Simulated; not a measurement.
Compare A (`F[SiH2]C(F)[SiH3]`) with its isomer B (`C[Si](F)(F)[SiH3]`).

Isolated molecules relaxed with PBE0-D4/def2-TZVP; ΔE leaves out vibrations. CCSD(T)/CBS is the MP2 limit (def2-TZVPP, def2-QZVPP) plus CCSD(T) − MP2 in def2-TZVPP, frozen cores. Functionals use def2-TZVPP. B3LYP here is the variant with VWN-RPA as its local correlation; programs differ in this. Each species was taken in one conformer, which may not be the lowest.

(1) Which isomer does CCSD(T)/CBS put lower? Give the gap. (Best estimate.)

(2) Give E(B) − E(A) in kJ/mol with MP2/def2-TZVPP, PBE0-D4, CCSD(T)/def2-TZVPP, B3LYP, CCSD/def2-TZVPP, PBE-D4, HF/def2-TZVPP. (Estimate.)

Largest T1 diagnostic: 0.012.

## Answers

(1) The program gave: B, by 285.3 kJ/mol.

(2) Computed: MP2/def2-TZVPP -288.3, PBE0-D4 -284.4, CCSD(T)/def2-TZVPP -282.2, B3LYP -277.6, CCSD/def2-TZVPP -283.0, PBE-D4 -278.7, HF/def2-TZVPP -278.8. None reverses the order clearly.

In def2-TZVPP, CCSD(T) changes the Hartree–Fock value by −3.4 kJ/mol (the triples alone add +0.8 kJ/mol) and MP2 changes it by −9.5 kJ/mol. From PBE to PBE0 (25 % exact exchange), in def2-TZVPP and without D4, E(B) − E(A) moves by −5.7 kJ/mol.

Wall-clock times of runs on species here (11 atoms): PBE-D4/def2-TZVPP single point (2 runs), 2.4 to 2.7 s each; CCSD(T)/def2-TZVPP single point (2 runs), 2.8 to 3.3 min each. They ran on 4 threads of Arm Neoverse V1. The hosts were shared with other jobs. The program was a development build.
